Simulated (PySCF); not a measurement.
# Telling isomers of C₇H₁₀N₂Si apart by NMR

All values are calculated (PySCF 2.14.0 with density-fitted response routines): PBE0/pcSseg-1 with gauge-including orbitals, geometry from GFN2-xTB. Non-relativistic, fast rotation and ring inversion assumed for equivalent nuclei, single conformer, in vacuum.

Chemical shifts δ = σref − σ; TMS for $^{1}$H (σ = 31.72 ppm), $^{13}$C (σ = 186.93 ppm), all at this level. Where no couplings were computed, multiplicities follow the n + 1 count of equivalent neighbours, and m marks all less simple cases (inequivalent or close neighbours, rings, F or P nearby). Shifts are as computed. Against solution values, carbons near 30 ppm lie about +3 ppm off and those near 130 ppm about +5 ppm. Of 1211 compounds with measured shifts, 218 miss one by over three times the rms of a fit or turn the order of signals round; such compounds aren't used in these exercises. OH and NH positions are gas-phase values without hydrogen bonding to other molecules.

(1) Tabulate the signals of `[H]/N=C\C[SiH2]c1cccnc1`, `C=Cc1nncc(C)c1[SiH3]`, `C=Nc1ccccc1N[SiH3]` and their relative energies.

(2) What is the quickest way to tell [H]/N=C\C[SiH2]c1cccnc1 from C=Cc1nncc(C)c1[SiH3]?

(3) What is the quickest way to tell C=Cc1nncc(C)c1[SiH3] from C=Nc1ccccc1N[SiH3]?

(4) What is the quickest way to tell [H]/N=C\C[SiH2]c1cccnc1 from C=Nc1ccccc1N[SiH3]?

Answers

(1) 
```json
{"SMILES": "[H]/N=C\\C[SiH2]c1cccnc1", "carbon types": "1×C 5×CH 1×CH2", "δC": "174.0, 161.0, 157.8, 149.5, 131.2, 127.6, 32.6", "δH": "10.40 (br s, 1H), 9.06 (s, 1H), 9.02 (d, 1H), 8.22 (d, 1H), 8.04 (t, 1H), 7.40 (m, 1H), 4.75 (t, 2H), 1.97 (m, 2H)", "E rel. (kcal/mol)": "9.9"}
{"SMILES": "C=Cc1nncc(C)c1[SiH3]", "carbon types": "3×C 2×CH 1×CH2 1×CH3", "δC": "161.5, 154.1, 146.9, 139.9, 132.4, 129.1, 24.6", "δH": "9.19 (s, 1H), 8.16 (m, 1H), 7.04 (m, 1H), 6.15 (m, 1H), 4.56 (s, 3H), 2.47 (s, 3H)", "E rel. (kcal/mol)": "39.6"}
{"SMILES": "C=Nc1ccccc1N[SiH3]", "carbon types": "2×C 4×CH 1×CH2", "δC": "153.2, 139.0, 139.0, 132.9, 120.5, 119.9, 119.8", "δH": "7.79 (d, 1H), 7.51 (d, 1H), 7.35 (m, 1H), 7.00 (d, 1H), 6.75 (d, 1H), 6.70 (m, 1H), 5.11 (s, 3H), 3.41 (br s, 1H)", "E rel. (kcal/mol)": "0.0"}
```

Energies are electronic energies at PBE0/pcSseg-1 on these geometries, without zero-point or thermal terms, each for the one conformer computed, which needn't be the lowest.

(2) Both give the same number of carbon signals, but DEPT or the intensities differ. The first has an sp3 CH2 bonded to Si at 32.6 ppm, the second a terminal =CH2 carbon at 132.4 ppm. Their most deshielded carbons lie at 174.0 and 161.5 ppm.

(3) Both give the same number of carbon signals, but DEPT or the intensities differ. The first has a methyl carbon on an aromatic ring (CH3) at 24.6 ppm, the second an aromatic CH at 119.8 ppm. Their most deshielded carbons lie at 161.5 and 153.2 ppm. In the proton spectra the most deshielded non-exchanging signals are 9.19 (s, 1H) and 7.79 (d, 1H).

(4) Both give the same number of carbon signals, but DEPT or the intensities differ. The first has an sp3 CH2 bonded to Si at 32.6 ppm, the second a C=N carbon (CH2) at 139.0 ppm. Their most deshielded carbons lie at 174.0 and 153.2 ppm. In the proton spectra the most deshielded non-exchanging signals are 9.06 (s, 1H) and 7.79 (d, 1H).

Timing: 3 timed runs behind this (PBE0/pcSseg-1 NMR shielding; inputs of 20 atoms) took 42 s to 3.1 min of wall time each, on one thread of Intel Xeon at 2.5 GHz (where recorded). Some hosts were shared with other jobs, which can slow a run.
